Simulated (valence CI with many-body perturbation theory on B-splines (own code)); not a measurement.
# A CI+MBPT run for Sg LXXXVI

Computed by relativistic CI+MBPT: three valence electrons over a frozen Dirac-Fock core [Ar], radial functions for each j: 6 s, 6 p, 5 d, 5 f, 1 g, with the one-electron correlation potential Σ1 (screened to all orders), the two-electron term Σ2, the three-electron term Σ3, Breit, model QED; selected single and double excitations, second order for the rest, scaled by the run's own slope (own B-spline code, finite nucleus).

Command, and the settings that its task file holds:

```sh
python run_cv.py task.json out
```

```
atom Sg  Z=106  mass_number=269  rms_radius_fm=5.9666
core [Ar]
valence 3d3
avg = 1
basis = S
breit = 1
cap = 10000
capref = 1200
cscale = 1
de = 0.0
dress = 0
eps = 2e-08
extrap = 1
h = 0.27
hh = 1
l2 = 3
lcore = 6
maxit = 60
n2 = 5
natural = 1
nlev = 21
nno = [3, 3, 3, 3, 1]
nroot = 26
nsp = [3, 3, 2, 2, 0]
pt2 = 1
qed = 1
rpa = 1
s1 = 1
s2 = 1
s3 = 1
screen = 1
tol = 0.03
whole = 1
```

It took 20 s on 1 thread of Intel(R) Xeon(R) Platinum 8259CL CPU @ 2.50GHz (Skylake/Cascade Lake), with other jobs on the host.

Log. The first blocks belong to the next ion, which gives the ionisation energy. Fields: 2J, parity (1 odd), roots, reference size, generating configurations, candidates as configurations/state functions, variational space P, stored matrix elements, Davidson steps; e2 is the range of second-order energies in hartree. The first line gives the box (bohr), its intervals, the orbitals and the steps of their self-consistent field. Window is the range of levels sought, series limit the energy at which the first omitted orbital would enter, core excitation an estimate of the first excitation out of the core, left out the lowest levels not solved, and shifts from estimates the range by which levels moved from their first estimate, all in cm⁻¹.

```
rmax 1.3 intervals 53 orbitals 40 references ['3d3', '3d2 4s', '3d2 4p'] scf 2 t 0.9
2J=4 par=0 roots 2 ref 42 generators 2 cand 293/293 P 318/318 nnz 0 it 0
2J=4 par=0 roots 2 ref 42 generators 2 cand 17/17 P 332/332 nnz 0 it 0
   second order: generators 3 cand 3/3 e2 -0.00000 -0.00000
2J=0 par=0 roots 2 ref 17 generators 2 cand 108/108 P 122/122 nnz 0 it 0
2J=0 par=0 roots 2 ref 17 generators 2 cand 3/3 P 125/125 nnz 0 it 0
   second order: generators 2 cand 0/0 e2 -0.00000 -0.00000
reference levels 456, estimated 7, window 3056700 1/cm; series limit 66366509, core excitation 3820874
2J=3 par=0 roots 2 ref 32 generators 2 cand 345/843 P 615/1516 nnz 0 it 2
2J=3 par=0 roots 2 ref 32 generators 3 cand 196/433 P 684/1696 nnz 0 it 2
   second order: generators 3 cand 127/253 e2 -0.00000 -0.00000
2J=5 par=0 roots 2 ref 34 generators 2 cand 386/1031 P 586/1669 nnz 0 it 1
2J=5 par=0 roots 2 ref 34 generators 3 cand 231/598 P 694/1994 nnz 0 it 2
   second order: generators 3 cand 123/273 e2 -0.00000 -0.00000
2J=9 par=0 roots 1 ref 18 generators 1 cand 292/704 P 482/1213 nnz 0 it 0
2J=9 par=0 roots 1 ref 18 generators 2 cand 183/402 P 551/1368 nnz 0 it 2
   second order: generators 2 cand 114/247 e2 -0.00000 -0.00000
2J=7 par=0 roots 1 ref 25 generators 2 cand 351/995 P 548/1509 nnz 0 it 2
2J=7 par=0 roots 1 ref 25 generators 2 cand 220/572 P 640/1789 nnz 0 it 2
   second order: generators 2 cand 128/292 e2 -0.00000 -0.00000
2J=1 par=0 roots 1 ref 19 generators 1 cand 281/427 P 547/878 nnz 0 it 0
2J=1 par=0 roots 1 ref 19 generators 1 cand 173/249 P 612/990 nnz 0 it 0
   second order: generators 2 cand 108/137 e2 -0.00000 -0.00000
left out: unestimated 6265218, estimated none, shifts from estimates 0 to 0
operators 1.7
```

The Davidson iterations converged. The settings are bad on purpose, so the numbers may not be properties of the ion.

No measured spectrum was set against this ion. As an estimate, large intervals hold to a few tenths of a per cent, small ones and those within an open d or f shell to about a per cent. The list stops below the first excitations out of the core. Only levels of the ground parity were solved; by the run's estimate the other parity begins above the list, which can be wrong where configurations are misplaced.

```
Valence energy                            : -1407.899 hartree
Ionisation energy                         : 12539 eV (NIST: 12540 ± 220 eV (theoretical))
Reference configurations for the orbitals : 3d3, 3d2 4s, 3d2 4p
Radial orbitals                           : 40
Box radius                                : 1.333 bohr
Largest variational space                 : 1994
Lowest levels                             : (3d3/2^3) J=3/2 0.0000 eV
```

Levels are named by their leading jj configuration (3d3/2^4 stands for four electrons in 3d with j = 3/2), which in mixed levels can hold well under half, so a name can repeat and another be missing.
